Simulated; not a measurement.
C2H8MoO5 (`C[O][Mo](=[O])([OH])([OH])[O]C`), 16 atoms. Charge 0, multiplicity 1. Correlated methods include outer-core shells of Mo, which these sets cover unevenly. Mo: def2 effective core potential. All runs use 3 threads of an AMD EPYC 7R13 on a shared host and a share of an NVIDIA H100 80 GB. Correlated methods freeze the cores. Open-shell runs search over several starts.

How many basis functions does each run have, and how long does it take? RKS PBE0-D4/def2-TZVP relaxation (42 steps); RKS PBE0-D4/def2-QZVPP energy; RHF-CCSD(T)/def2-TZVPP energy; RHF-MP2/def2-QZVPP energy; UKS B3LYP-D4/def2-TZVPP energy of the cation; RKS PBE0-D4/def2-SVP energy; UKS PBE-D4/def2-TZVPP energy of the cation; RKS PBE0-D4/def2-TZVPP energy; UHF-MP2/def2-TZVPP energy of the cation; RKS SPW92 (LDA)/def2-TZVPP energy; UKS ωB97M-V/def2-TZVPP energy of the cation; direct RPA on PBE orbitals/def2-TZVPP energy. (Best estimate.)

The program gave: Other jobs shared the machine, so times are rough.

```
                                level                    job  functions  wall time  peak host memory (GiB)
                 RKS PBE0-D4/def2-SVP                 energy        169      2.6 s                    0.83
           RKS SPW92 (LDA)/def2-TZVPP                 energy        385      4.1 s                     0.9
               RKS PBE0-D4/def2-QZVPP                 energy        720        6 s                     1.3
direct RPA on PBE orbitals/def2-TZVPP                 energy        385        6 s                     1.8
               RKS PBE0-D4/def2-TZVPP                 energy        385      6.5 s                    0.92
                   RHF-MP2/def2-QZVPP                 energy        720      7.5 s                     1.4
              UKS B3LYP-D4/def2-TZVPP   energy of the cation        385       12 s                       1
                UKS PBE-D4/def2-TZVPP   energy of the cation        385       19 s                       1
               UKS ωB97M-V/def2-TZVPP   energy of the cation        385       32 s                     1.4
               RHF-CCSD(T)/def2-TZVPP                 energy        385       51 s                     2.9
                   UHF-MP2/def2-TZVPP   energy of the cation        385       69 s                     1.1
                RKS PBE0-D4/def2-TZVP  relaxation (42 steps)        305    3.3 min                    0.98
```

B3LYP here is the variant with VWN-RPA as its local correlation; programs differ in this.
